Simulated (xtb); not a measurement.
C3H3, doublet, at a GFN2-xTB geometry, atoms displaced at random by about 0.06 Å a coordinate; GFN2-xTB in xtb.

A correct input:

The xtb input:
```
$ xtb mol.xyz --gfn 2 --chrg 0 --uhf 1 --opt --json

# file mol.xyz
6

C     -0.05441549    -0.08284840     0.88712329
C      0.08329600    -0.64363017    -0.41169256
C      0.08541615     0.62372743    -0.43656576
H     -0.82278957    -0.06583575     1.62217226
H     -0.02451429    -1.57152875    -1.00823831
H     -0.04253929     1.66503855    -1.07252435
```

It converges to -7.75026 Eh.

Edit:
```diff
-$ xtb mol.xyz --gfn 2 --chrg 0 --uhf 1 --opt --json
+$ xtb mol.xyz --gfn 2 --chrg 0 --uhf 1 --opt --solvent --json
```

### Question
What does the program do after this edit?

### Answer
An option is misspelt. The program ignores the option; the run is otherwise unchanged.

Edit:
```diff
-$ xtb mol.xyz --gfn 2 --chrg 0 --uhf 1 --opt --json
+$ xtb mol.xyz --gfn 2 --chrg 0 --uhf 1 --opt --alpb dmsso --json
```

### Question
Predict the outcome of the edited job.

### Answer
The solvent name is misspelt. The program stops before any SCF cycle: `-1- solv_model_loadInternalParam: solvent: 'dmsso' is not parametrized`.

Edit:
```diff
-$ xtb mol.xyz --gfn 2 --chrg 0 --uhf 1 --opt --json
+$ xtb mol.xyz --gfn 3 --chrg 0 --uhf 1 --opt --json
```

### Question
What does the program do after this edit?

### Answer
--gfn 3 names no method. The program accepts it and gives the same energy as the correct input, -7.75026 Eh, so here the slip does no harm.
